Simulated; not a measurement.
Basis sets compared for `Sc1ccc(C#Cc2ccc(C#Cc3ccccc3)cc2)cc1`. Charge 0, multiplicity 1. Geometry r2SCAN-D4/def2-SVP. The program on 2 threads of AMD EPYC 7R13 on a shared host and a share (18 GiB) of an NVIDIA H100 80GB HBM3; times are rough, and most runs start from earlier orbitals.

```xyz
37

S    -4.159   -8.688    1.724
C    -3.349   -7.147    1.427
C    -1.959   -7.029    1.253
C    -1.382   -5.784    1.021
C    -2.172   -4.616    0.955
C    -1.581   -3.345    0.713
C    -1.074   -2.252    0.492
C    -0.486   -0.982    0.232
C    -0.070   -0.145    1.292
C     0.503    1.095    1.036
C     0.684    1.547   -0.291
C     1.271    2.816   -0.554
C     1.777    3.908   -0.782
C     2.365    5.179   -1.049
C     3.761    5.304   -1.214
C     4.331    6.549   -1.475
C     3.525    7.688   -1.576
C     2.140    7.575   -1.414
C     1.560    6.335   -1.152
C     0.269    0.710   -1.351
C    -0.304   -0.529   -1.094
C    -3.567   -4.747    1.135
C    -4.146   -5.990    1.366
H    -3.049   -9.456    1.691
H    -1.321   -7.916    1.297
H    -0.300   -5.704    0.886
H    -0.205   -0.485    2.322
H     0.821    1.734    1.863
H     4.387    4.412   -1.135
H     5.414    6.632   -1.601
H     3.976    8.663   -1.781
H     1.505    8.462   -1.492
H     0.478    6.242   -1.025
H     0.404    1.050   -2.380
H    -0.623   -1.169   -1.921
H    -4.196   -3.854    1.088
H    -5.229   -6.065    1.499
```

Single mean-field runs in def2-TZVP are fitted with def2-universal-jkfit.

Binding counts from free atoms (S triplet, C triplet, H doublet) in the same basis, without a counterpoise term.

| level | functions | energy (Eh) | HOMO (eV) | LUMO (eV) | binding per atom (eV) | wall time |
| --- | --- | --- | --- | --- | --- | --- |
| PBE-D4/def2-SVP | 396 | -1242.9366 | -5.20 | -2.20 | 5.61 | 11 s |
| PBE0-D4/def2-SVP | 396 | -1243.0325 | -6.19 | -1.50 | 5.48 | 11 s |

Q: Estimate the rows for PBE-D4/def2-TZVP (with forces), PBE0-D4/def2-TZVP (with forces).

A: 
| level | functions | energy (Eh) | HOMO (eV) | LUMO (eV) | binding per atom (eV) | wall time |
| --- | --- | --- | --- | --- | --- | --- |
| PBE-D4/def2-TZVP (with forces) | 803 | -1243.9629 | -5.30 | -2.29 | 5.53 | 11 s |
| PBE0-D4/def2-TZVP (with forces) | 803 | -1244.0490 | -6.23 | -1.55 | 5.40 | 15 s |
